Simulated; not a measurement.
Tl V, configuration [Xe] 4f14 5d9.

All-electron calculation, Dirac Kohn-Sham, LDA (Slater exchange, Perdew-Wang correlation), spin-unpolarised, spherical densities, finite nucleus; open shells fill j = l - 1/2 first; Fermi nuclear charge, rms radius 5.4759 fm. Program: a radial shooting solver on a logarithmic mesh with Libxc functionals.

Energy parts (hartree):
| part | energy |
|---|---|
| total | -20268.5447 |
| kinetic | 23458.9760 |
| electron-nucleus | -51075.6162 |
| Hartree | 7717.3581 |
| exchange-correlation | -369.2626 |

Orbitals (lengths in bohr, moments of r in powers of bohr; <r^-3> diverges for s and p1/2; r(max) is where P^2 peaks; r(90%) holds 90 % of the orbital's charge):
| orbital | occ. | eigenvalue (hartree) | <1/r> | <r^-3> | r(max) | r(90%) | small-component weight |
|---|---|---|---|---|---|---|---|
| 1s1/2 | 2 | -3138.842 | 99.28 | - | 0.01004 | 0.0299 | 9.50e-02 |
| 2s1/2 | 2 | -559.9066 | 24.51 | - | 0.05841 | 0.107 | 2.19e-02 |
| 2p1/2 | 2 | -537.9090 | 24.48 | - | 0.04280 | 0.0934 | 2.20e-02 |
| 2p3/2 | 4 | -462.0863 | 19.68 | 22380 | 0.05040 | 0.105 | 1.94e-02 |
| 3s1/2 | 2 | -134.9201 | 8.989 | - | 0.1644 | 0.261 | 7.34e-03 |
| 3p1/2 | 2 | -124.9247 | 8.909 | - | 0.1531 | 0.252 | 7.29e-03 |
| 3p3/2 | 4 | -108.0720 | 7.654 | 5255 | 0.1685 | 0.275 | 6.54e-03 |
| 3d3/2 | 4 | -91.43329 | 7.556 | 921.6 | 0.1309 | 0.248 | 6.44e-03 |
| 3d5/2 | 6 | -87.83069 | 7.275 | 756.4 | 0.1351 | 0.255 | 6.23e-03 |
| 4s1/2 | 2 | -31.40732 | 3.817 | - | 0.3696 | 0.562 | 2.52e-03 |
| 4p1/2 | 2 | -27.09253 | 3.710 | - | 0.3671 | 0.571 | 2.43e-03 |
| 4p3/2 | 4 | -22.98535 | 3.272 | 1284 | 0.3987 | 0.620 | 2.13e-03 |
| 4d3/2 | 4 | -15.90729 | 3.075 | 203.7 | 0.3903 | 0.647 | 1.93e-03 |
| 4d5/2 | 6 | -15.14069 | 2.976 | 163.2 | 0.3999 | 0.663 | 1.86e-03 |
| 5s1/2 | 2 | -6.49707 | 1.579 | - | 0.8076 | 1.25 | 6.70e-04 |
| 4f5/2 | 6 | -5.99170 | 2.626 | 35.29 | 0.3551 | 0.740 | 1.49e-03 |
| 4f7/2 | 8 | -5.82235 | 2.588 | 33.46 | 0.3597 | 0.750 | 1.46e-03 |
| 5p1/2 | 2 | -5.03535 | 1.458 | - | 0.8478 | 1.35 | 5.86e-04 |
| 5p3/2 | 4 | -4.27439 | 1.299 | 234.6 | 0.9255 | 1.48 | 4.96e-04 |
| 5d3/2 | 4 | -2.24594 | 1.024 | 24.82 | 1.082 | 1.91 | 3.19e-04 |
| 5d5/2 | 5 | -2.15474 | 0.9890 | 19.47 | 1.114 | 1.97 | 3.01e-04 |

The highest occupied level is 5d5/2 at -58.634 eV. Summed over all electrons, <r^2> = 33.99 bohr^2, which gives a Langevin (diamagnetic) susceptibility term of -26.9 x 10^-6 cm^3/mol. The density falls to 0.001 e/bohr^3 at r = 3.04 bohr. The electron density at the nucleus is 2.512e+06 e/bohr^3. For comparison, the ionisation energy in NIST's Atomic Spectra Database is 62.6 eV (measured). In exact Kohn-Sham theory the highest level is minus the ionisation energy, but local and semilocal functionals leave it too shallow, through self-interaction and a potential that decays too fast; potentials with the right tail come closer.

Beside tabulated values, note that spin-unpolarised runs miss the spin-polarisation part of the exchange energy of open shells.

The calculation behind this took 0.13 s (wall time) on one thread (processor not recorded).
